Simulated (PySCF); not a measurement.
Isomers of C3H4F3NSi, one GFN2-xTB conformer each. Single-point energies are computed at PBE0/pcSseg-1 (PySCF, gas phase, no added dispersion term), electronic only.

```tsv
SMILES	GFN2-xTB relative energy (kcal/mol)
[H]/N=C\C=C/[Si](F)(F)F	15.5
C[C@@H](C#N)[Si](F)(F)F	0.0
N#C[Si@@H](CF)C(F)F	135.1
```

Conformers: `[H]/[N:1]=[CH:2]\[CH:3]=[CH:4]/[Si:5]([F:6])([F:7])[F:8]` with N1–C2–C3–C4 -178°; `[N:1]#[C:2][Si@@H:3]([CH2:4][F:5])[CH:6]([F:7])[F:8]` with C2–Si3–C4–F5 -69°, C2–Si3–C6–F7 -134°.

Q: What does PBE0/pcSseg-1 give for the same structures?

A: 
```tsv
SMILES	PBE0/pcSseg-1 E (Eh)	PBE0/pcSseg-1 (kcal/mol)	GFN2-xTB (kcal/mol)	point group
C[C@@H](C#N)[Si](F)(F)F	-760.02278	0.0	0.0	C1
[H]/N=C\C=C/[Si](F)(F)F	-759.99585	16.9	15.5	near Cs
N#C[Si@@H](CF)C(F)F	-759.80600	136.0	135.1	C1
```

Both levels put the same isomer lowest; measured from each level's own lowest isomer, the values differ by up to 1.4 kcal/mol ([H]/N=C\C=C/[Si](F)(F)F: 15.5 against 16.9). As drawn, the lowest has an Si–F bond, which the highest lacks; the highest has two fluorines on one carbon, which the lowest lacks.

Q: Which frontier levels, dipoles and rotational constants go with these structures?

A: 
| SMILES | HOMO (eV, PBE0/pcSseg-1) | LUMO (eV) | dipole (D) | A, B, C (MHz) |
| --- | --- | --- | --- | --- |
| C[C@@H](C#N)[Si](F)(F)F | -9.68 | -0.07 | 3.76 | 2425, 1302, 1087 |
| [H]/N=C\C=C/[Si](F)(F)F | -8.19 | -2.54 | 3.85 | 3297, 950.7, 893.0 |
| N#C[Si@@H](CF)C(F)F | -9.07 | -1.15 | 2.34 | 1848, 1170, 814.4 |

Run times: 3 timed runs behind this (PBE0/pcSseg-1 NMR shielding; inputs of 12 atoms) needed 36 to 58 s of wall time each, on one thread of Arm Neoverse N1 or Intel Xeon at 2.5 GHz. The hosts were shared, so the times are rough.
